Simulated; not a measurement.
Input (PBE0/def2-QZVPP): A basis named .json is the Basis Set Exchange file of that set.

Input:
```yaml
crystal:
  periodic: [false, false, false]
  atoms:
    - {symbol: Ba, position_ang: [0.00000000, 0.00000000, 0.00000000]}
    - {symbol: Cl, position_ang: [0.00000000, 0.00000000, 2.82146762]}
    - {symbol: Cl, position_ang: [-0.00000000, -0.00000000, -2.82146762]}
basis:
  gaussian:
    orbitals: def2-QZVPP.json
hamiltonian:
  xc: {name: PBE0}
magnetization: {spin_polarized: true, initial_magnetization: 2}
```

Output:

```
WARN dft: RAYON_NUM_THREADS=1 ignored (pool sized by the plan → 1); use --threads N
Functional definition: PBE0
integrals: 0.11 GiB planned
1068 factors; their error is unknown
mean field: 1.20 GiB planned
mean field evaluation 1: about -25731.9413 eV, gradient 1.1e1 eV
mean field evaluation 2: about -25732.2253 eV, gradient 1.0e1 eV
mean field evaluation 4: about -25732.6145 eV, gradient 4.4e-1 eV
mean field evaluation 8: about -25732.6501 eV, gradient 9.8e-3 eV
mean field evaluation 16: about -25732.6501 eV, gradient 2.1e-5 eV
mean field evaluation 32: about -25732.6501 eV, gradient 1.2e-5 eV
mean field -25732.65007728 eV, -945.6574481234 hartree, gradient 1.2e-5 eV, S^2 2.006607; 2 other end points of the search recorded, 0 dependent functions left out
reference -25732.65012932 eV, -945.6574500358 hartree; 23, 21 occupied and 177, 179 virtual orbitals, 1068 factors
Total energy: -25732.65012932 eV, -945.6574500358 hartree
```
